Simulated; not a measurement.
Cf, 98 electrons, occupied as [Rn] 5f10 7s2. All-electron calculation, Dirac Kohn-Sham, PBE, spin-unpolarised, spherical densities, point nucleus; open shells fill j = l - 1/2 first. Program: a radial shooting solver on a logarithmic mesh with Libxc functionals.

Radial electron density D(r) = 4 pi r^2 rho(r):

r (bohr)   D(r) (e/bohr)
0.0006014          17.74
0.0007058          21.73
0.0008282          26.51
0.0009719          32.22
0.00115            39.32
0.001349           47.26
0.001583           56.40
0.001858           66.78
0.00218            78.33
0.002559           90.88
0.003003           104.1
0.003524           117.5
0.004135           130.3
0.004892           142.3
0.00574            151.1
0.006736           156.7
0.007905           158.2
0.009277           155.7
0.01089            150.1
0.01278            143.2
0.01499            138.0
0.01759            137.6
0.02081            144.7
0.02442            158.3
0.02866            175.1
0.03363            188.7
0.03947            192.5
0.04632            184.2
0.05436            168.9
0.06379            157.5
0.07485            160.1
0.08855            176.3
0.1039             189.4
0.1219             182.8
0.1431             156.1
0.1679             128.8
0.1971             122.4
0.2313             134.5
0.2714             140.5
0.3185             122.1
0.3767             86.15
0.4421             59.45
0.5188             49.62
0.6088             47.80
0.7145             43.21
0.8384             34.50
0.9839             25.77
1.155              19.25
1.355              14.33
1.603              9.837
1.881              6.211
2.207              3.597
2.59               2.048
3.04               1.261
3.567             0.8581
4.186             0.5895
4.912             0.3661
5.765             0.1926
6.819            0.07947
8.003            0.02711
9.391           0.007051
11.02           0.001341
12.93          0.0001799

D(r) has 4 maxima, at r = 0.00772, 0.0382, 0.108, 0.263 bohr, and minima at 0.0165, 0.0675, 0.189 bohr, inside which lie 2.11, 10.82, 30.26 electrons.

Cost: the run behind this took 0.3 s on one thread (processor not recorded).
